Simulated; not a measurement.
Task: Valence configurations of Bk II (all share [Rn]). Method: scalar-relativistic Kohn-Sham, PBE, spin-polarised, spherical densities, finite nucleus; open shells are filled with parallel spins first (spin-orbit coupling, left out, can overturn this in heavy ions); Fermi nuclear charge, rms radius 5.82 fm (estimated from 0.836 A^(1/3) + 0.57 fm); computed with a radial shooting solver on a logarithmic mesh with Libxc functionals. Order these by energy: 5f9 6d1; 5f8 7s1.5 7p0.5; 5f7 6d2 7s1; 5f8 6d1 7s1; 5f8.5 7s1 7p0.5; 5f9 7s1; 5f8 7s1 7p1; 5f9 7s0.5 7p0.5; 5f8.5 7s1.5; 5f9 7p1.

Result: From the lowest, in eV above it: 5f9 7s1 0.000; 5f8.5 7s1.5 0.283; 5f8.5 7s1 7p0.5 2.065; 5f9 7s0.5 7p0.5 2.137; 5f8 6d1 7s1 2.319; 5f9 6d1 2.671; 5f8 7s1.5 7p0.5 3.435; 5f9 7p1 4.281; 5f8 7s1 7p1 5.285; 5f7 6d2 7s1 6.599. NIST lists [Rn] 5f9 7s1 as the ground configuration; this level of theory agrees among the configurations tried. The energies are those of spherical high-spin densities, not of single terms.

Time and hardware: 10 timed runs behind this took 0.47 to 0.52 s of wall time each (median 0.49 s), on one thread (processor not recorded).
